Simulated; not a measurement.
Task: Coherent X-ray form factor from a spherical all-electron density. Method: scalar-relativistic Kohn-Sham, r2SCAN, spin-polarised, spherical densities, finite nucleus; meta-GGA in the generalised Kohn-Sham scheme; Fermi nuclear charge, rms radius of each element as measured or else 0.836 A^(1/3) + 0.57 fm; computed with a radial shooting solver on a logarithmic mesh with Libxc functionals.

| sin(theta)/lambda (1/angstrom) | f0 (electrons) |
|---|---|
| 0.05 | 71.840 |
| 0.1 | 71.365 |
| 0.15 | 70.587 |
| 0.2 | 69.525 |
| 0.25 | 68.205 |
| 0.3 | 66.660 |
| 0.4 | 63.035 |
| 0.5 | 58.946 |
| 0.6 | 54.681 |
| 0.8 | 46.497 |
| 1 | 39.553 |
| 1.25 | 32.775 |
| 1.5 | 27.556 |
| 2 | 20.098 |

The species is in the configuration that NIST lists as its ground one. Which atom or ion scatters so?

Result: The fermium ion Fm28+, [Xe] 4f14 5d4. Extrapolating in s^2 from the first two rows gives f0(0) = 72.0, near the electron count 72; among species with that count, the fall with angle is slower the higher Z, and the table is that of Z = 100; from so few rows the species is fixed only to a neighbour or two.

The run behind this took 0.26 s of wall time on one thread (processor not recorded).
